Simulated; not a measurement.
A geometry relaxed with B3LYP-D3(BJ)/def2-TZVP, charge 1, multiplicity 1:

```xyz
3

C     -1.3346    -0.0020     0.0000
N     -0.0991     0.0026     0.0000
S      1.4337    -0.0006     0.0000
```

**Question.** Write the SMILES and the bond lengths and angles.

**Answer.** `[C-]#[N+][S+]`
Bonded distances (Å): C1–N2 1.236, N2–S3 1.533. Angles (°): C1–N2–S3 179.7.
